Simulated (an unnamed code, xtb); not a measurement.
One start relaxed at several levels (xtb for GFN2-xTB, else the unnamed code in def2-TZVPD; the unnamed code runs restricted): [H6NSi2]− (intended: bonds 6 H–Si, 2 N–Si), bond Si1-H6 stretched by 0.5 A.

```xyz
9

Si     0.0786     1.0769    -1.1008
N     -0.0167    -0.4753    -0.5013
Si    -0.1509    -1.2207     0.9834
H      0.4917     1.0078    -2.5344
H     -1.1865     1.8905    -1.1181
H      1.3713     2.3711    -0.2881
H      1.0136    -1.0942     1.9265
H     -0.2923    -2.6893     0.7605
H     -1.3091    -0.8669     1.8723
```
Charge -1, spin multiplicity 1.

Bonds are judged by distance (1.2 times the sum of covalent radii, 1.32 for bridging hydrogen, 1.5 where pieces are held stiffly; atoms across a flat four-ring of two O, N, S or halogen bridges, and doubly bridged s-block atoms, are not joined).

```csv
level,first stationary point,lowering from it (kcal/mol),final structure,point group,N–Si bonds (Å),Si–H bonds (Å),lowest mode (cm⁻¹),"rough cost (core-s, shared machine)"
GFN2-xTB,minimum,0.0,same bonds,C2v,1.666,1.492 to 1.503,54,-
PBE-D3(BJ),minimum,0.0,same bonds,Cs,1.663,1.521 to 1.532,50,100
PBE0-D3(BJ),minimum,0.0,same bonds,Cs,…,…,42,300
```

Problem. Estimate the withheld PBE0-D3(BJ) entries.

Solution. 
- PBE0-D3(BJ), N–Si bonds (Å): 1.644
- PBE0-D3(BJ), Si–H bonds (Å): 1.513 to 1.521
